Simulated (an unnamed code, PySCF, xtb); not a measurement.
Donor–acceptor adduct: BFH2 (SMILES BF) (first 4 atoms) with H2O (SMILES O); geometry from B3LYP-D3(BJ)/def2-TZVP, rigid monomers moved along the line of their centres of mass till B1···O5 is 3.16 Å.
(charge 0, multiplicity 1):
```xyz
7

B     -0.321     0.543     1.322
F     -0.586    -0.692     0.776
H      0.714     1.048     0.981
H     -1.281     1.233     1.531
O      0.489     0.249     4.359
H      1.234    -0.368     4.333
H     -0.259    -0.229     4.745
```

Interaction energies are E(AB) − E(A) − E(B) at the monomers' geometry in the complex; basis-set methods are counterpoise corrected. Rows marked so take none.

Rows in 6-31G* carry no dispersion term and start afresh at each structure (6-31G* with six Cartesian d functions). MP2/6-31G* freezes PySCF's default core.

Programs: unnamed code (Gaussian orbitals); PySCF for 6-31G* rows, the dispersion terms; xtb for the GFN methods. Each number belongs to the level named beside it.

One of these levels gives -5.11 kcal/mol for the interaction energy. Which one is it?
A. GFN1-xTB
B. MP2/6-31G* (no counterpoise)
C. PBE-D3(BJ)/def2-TZVPPD

B, MP2/6-31G* (no counterpoise). The others give -1.96 (GFN1-xTB), -3.78 (PBE-D3(BJ)/def2-TZVPPD)

The unnamed code is an electronic-structure program.
